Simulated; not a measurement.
Reactions of `O[SiH](Cl)CF`.

Isolated molecules relaxed with PBE0-D4/def2-TZVP; ΔE leaves out vibrations. CCSD(T)/CBS is the MP2 limit (def2-TZVPP, def2-QZVPP) plus CCSD(T) − MP2 in def2-TZVPP, frozen cores. This one scheme is used for every species. DFT in def2-TZVPP. B3LYP here is the variant with VWN-RPA as its local correlation; programs differ in this. For Ge outer-core shells are correlated without core-valence functions, which leaves a few kJ/mol of doubt a bond. Scalar relativity is left out up to krypton. One conformer a species, not always the lowest.

| reaction | HF/CBS(def2) (eV) | ωB97X-V (eV) | B3LYP-D4 (eV) | r2SCAN-D4 (eV) |
| --- | --- | --- | --- | --- |
| `O[SiH](Cl)CF` + H–F → `FC[SiH](F)Cl` + H₂O | -0.46 | -0.39 | -0.39 | -0.40 |
| `O[SiH](Cl)CF` → `OCF` + `[SiH]Cl` | 3.25 | 3.46 | 3.29 | 3.54 |
| `O[SiH](Cl)CF` + H₂S → `O[SiH](S)Cl` + `CF` | -0.83 | -0.79 | -0.80 | -0.84 |
| `O[SiH](Cl)CF` + `[AlH3]` → `O[SiH]([AlH2])CF` + HCl | 1.50 | 1.33 | 1.30 | 1.30 |
| `O[SiH](Cl)CF` + `O[SiH](O)O` → `O[SiH](O)O[SiH](O)Cl` + `CF` | -1.77 | -1.54 | -1.60 | -1.55 |
| `O[SiH](Cl)CF` + CH₄ → `C[SiH](Cl)CF` + H₂O | 1.21 | 1.05 | 1.08 | 1.08 |
| `O[SiH](Cl)CF` + `[SH][GeH2][Cl]` → `O[SiH](Cl)[S][GeH2][Cl]` + `CF` | -0.80 | -0.87 | -0.91 | -0.90 |
| `O[SiH](Cl)CF` + H₂ → `C[SiH](O)Cl` + H–F | -1.45 | -1.35 | -1.34 | -1.37 |
| `O[SiH](Cl)CF` + `C[SiH3]` → `C[SiH2][SiH](O)Cl` + `CF` | -0.03 | -0.09 | -0.13 | -0.11 |
| `O[SiH](Cl)CF` + `N[SiH](O)O` → `O[SiH](O)N[SiH](O)Cl` + `CF` | -1.11 | -1.04 | -1.08 | -1.06 |

Question: Give the CCSD(T)/CBS values in the same order. (Estimate.)

Answer: the program gave: -0.38, 3.42, -0.83, 1.30, -1.59, 1.02, -0.93, -1.50, -0.11, -1.07 eV.

Largest T1 diagnostic: 0.013, for `[SiH]Cl`.

Wall-clock times of runs on species here (2 to 13 atoms): PBE0-D4/def2-TZVPP single point (24 runs), 0.05 to 5.5 s each on 2 to 4 threads, plus one NVIDIA H100 GPU for 3 of the runs; PBE0-D4/def2-TZVP relaxation (24 runs), 0.15 to 99 s each on 2 to 4 threads, plus one NVIDIA H100 GPU for 3 of the runs. They ran on various AMD EPYC, Arm Neoverse and Intel Xeon processors (where recorded). Some hosts and some GPUs were shared, so the times are rough. The program was a development build.
